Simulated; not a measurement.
Tb24+, configuration [Kr] 4d5. Calculated with a radial shooting solver on a logarithmic mesh with Libxc functionals: non-relativistic Kohn-Sham, PBE, spin-polarised, spherical densities, point nucleus; open shells are filled with parallel spins first (spin-orbit coupling, left out, can overturn this in heavy ions); relativity is left out, which matters for an element this heavy.

Normalised radial functions P(r) = r R(r), r in bohr:

```
   r/bohr * 4s down (the largest magnitude, 1.66, reaches the edge; | marks zero)
0.0007715                             |*
0.0008699                             |*
0.0009887                             |*
 0.001115                             |*
 0.001257                             | *
 0.001429                             | *
 0.001611                             | *
 0.001816                             | *
 0.002064                             | *
 0.002327                             |  *
 0.002624                             |  *
 0.002958                             |  *
 0.003362                             |   *
 0.003791                             |   *
 0.004274                             |   *
 0.004858                             |    *
 0.005477                             |    *
 0.006176                             |     *
 0.007019                             |     *
 0.007914                             |     *
 0.008923                             |     *
  0.01014                             |      *
  0.01143                             |      *
  0.01289                             |      *
  0.01465                             |     *
  0.01652                             |     *
  0.01863                             |    *
  0.02117                             |   *
  0.02387                             |  *
  0.02691                             | *
  0.03059                             *
  0.03449                           * |
  0.03889                        *    |
  0.04384                      *      |
  0.04983                    *        |
  0.05618                   *         |
  0.06335                  *          |
    0.072                  *          |
  0.08118                   *         |
  0.09153                      *      |
    0.104                          *  |
   0.1173                             |*
   0.1322                             |     *
   0.1503                             |          *
   0.1695                             |              *
   0.1911                             |               *
   0.2172                             |              *
   0.2448                             |          *
   0.2761                             |    *
   0.3138                         *   |
   0.3538                 *           |
   0.3989         *                   |
   0.4533    *                        |
   0.5111  *                          |
   0.5763   *                         |
   0.6498       *                     |
   0.7385             *               |
   0.8327                  *          |
   0.9388                      *      |
    1.067                         *   |
    1.203                           * |
    1.356                            *|
    1.542                             *
    1.738                             *
```

4s down: eigenvalue -984.45 eV, 3 radial nodes at r = 0.0298, 0.114, 0.297 bohr, <r> = 0.534 bohr, 90 % of the charge inside 0.756 bohr.

Run time: the run behind this took 0.26 s (wall time) on one thread (processor not recorded).
